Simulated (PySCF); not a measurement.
The PySCF input:
```python
from pyscf import gto, scf, dft

mol = gto.Mole()
mol.atom = '''
    B     0.018083   -0.019782   -0.037610
    Br   -1.507311   -1.111182   -0.137553
    Br    0.019712    1.666704   -0.864490
    Br    1.485016   -0.552696    1.007416
'''
mol.basis = 'sto-3g'
mol.charge = 0
mol.spin = 0
mol.verbose = 4
mol.build()

mf = dft.RKS(mol)
mf.xc = 'tpss'
mf.kernel()
```

Problem. What is the computed Mulliken (on the basis functions themselves) charges in atom order (TPSS/STO-3G (PySCF))?

Solution. B1 -0.04, Br2 0.01, Br3 0.01, Br4 0.01

Problem. Give the HOMO-LUMO gap at the level TPSS/STO-3G.

Solution. 4.77 eV

Problem. What is the computed dipole moment (TPSS/STO-3G)?

Solution. 0.07 D. It arises because boron sits slightly out of the plane of the three bromines in this geometry; planar, threefold-symmetric BBr3 has no dipole by symmetry.
